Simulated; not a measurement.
Basis-set series for `[CH3][AlH][S][GaH2]`. The species carries charge 0 and has multiplicity 1. The structure was optimised at the PBE0-D4/def2-TZVP level. It is one conformer, not always the lowest.

| functional | basis | functions | energy (Eh) | HOMO (eV) | LUMO (eV) |
| --- | --- | --- | --- | --- | --- |
| PBE0-D4 | def2-SVP | 112 | -2606.22620 | -7.83 | -1.50 |
| PBE0-D4 | def2-TZVPP | 247 | -2606.74107 | -7.86 | -1.55 |
| ωB97M-V | def2-SVP | 112 | -2606.60085 | -9.90 | 0.23 |
| ωB97M-V | def2-TZVPP | 247 | -2607.11717 | -9.98 | 0.15 |

Problem. Give the rows for def2-QZVPP. (An estimate is asked.)

Solution. Computed: 
| functional | basis | functions | energy (Eh) | HOMO (eV) | LUMO (eV) |
| --- | --- | --- | --- | --- | --- |
| PBE0-D4 | def2-QZVPP | 466 | -2606.80674 | -7.86 | -1.58 |
| ωB97M-V | def2-QZVPP | 466 | -2607.18075 | -9.99 | 0.01 |

Positive LUMOs are unbound and depend on the basis. Scalar relativity is left out up to krypton.

Wall-clock times of runs on this molecule (10 atoms): PBE0-D4/def2-SVP single point, 0.95 s; PBE0-D4/def2-TZVP relaxation, 98 s. They ran on 4 threads of AMD EPYC 9R14. The hosts were shared, so the times are rough. The program was a development build.
